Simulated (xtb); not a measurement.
CH₂NS (SMILES N[C]=S), doublet, geometry from GFN2-xTB.

xtb was given this input:
```
$ xtb mol.xyz --gfn 0 --chrg 0 --uhf 1 --json

# file mol.xyz
5

N     -1.58263000    -0.00053854     0.04940306
C     -0.36981097    -0.48496081     0.00133664
S      1.09135866     0.15905915    -0.03072676
H     -1.79109446     0.99541301     0.07687985
H     -2.37336827    -0.62682478     0.06090696
```

### Question
What does this run give for the partial charges in atom order, total energy?

### Answer

```yaml
partial_charges_in_atom_order: N1 -1.10, C2 0.33, S3 -0.07, H4 0.42, H5 0.42
total_energy: -9.3274 Eh
```
